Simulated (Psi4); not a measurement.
FGa (SMILES [F][Ga]), singlet, at a GFN2-xTB geometry (such geometries of metal compounds can be far from the true shape). Base run: Psi4 1.11 with B3LYP/STO-3G.

The Psi4 input:
```
memory 2 GB

molecule {
0 1
  Ga   -0.00000000   -0.00000000   -0.40479707
  F     0.00000000    0.00000000    1.39430103
}

set basis sto-3g

energy('b3lyp')
print_variables()
```

Variants of this job, named by their change:

| change | ΔE vs base (eV) | <S^2> | SCF cycles | dipole (D) |
|---|---|---|---|---|
| base | 0.00 | 0.000 | 27 | 0.91 |
| charge = 0; multiplicity = 3 | -0.62 | 2.001 | 19 | 0.96 |
| charge = 1; multiplicity = 2 | 5.52 | 0.752 | 22 | - |
| charge = -1; multiplicity = 2 | 2.31 | 1.750 | 20 | - |
| charge = 2; multiplicity = 1 | 23.96 | 0.000 | 20 | - |
| charge = 1; multiplicity = 4 | 9.13 | 3.755 | 35 | - |
| reference = unrestricted | 0.00 | 0.000 | 27 | 0.91 |
| charge = 0; multiplicity = 5 | 2.62 | 6.003 | 25 | 0.24 |

Open shells are given as the SCF converged; they aren't shown to be the lowest states, and a large step between rows can be another state.

All states are at the same geometry, so the differences are vertical. Another spin state of an ion may lie lower. Anions depend strongly on diffuse functions, and one that lies above the neutral species isn't bound at this level. A row whose <S^2> is well above S(S+1) is a mixture of spin states.
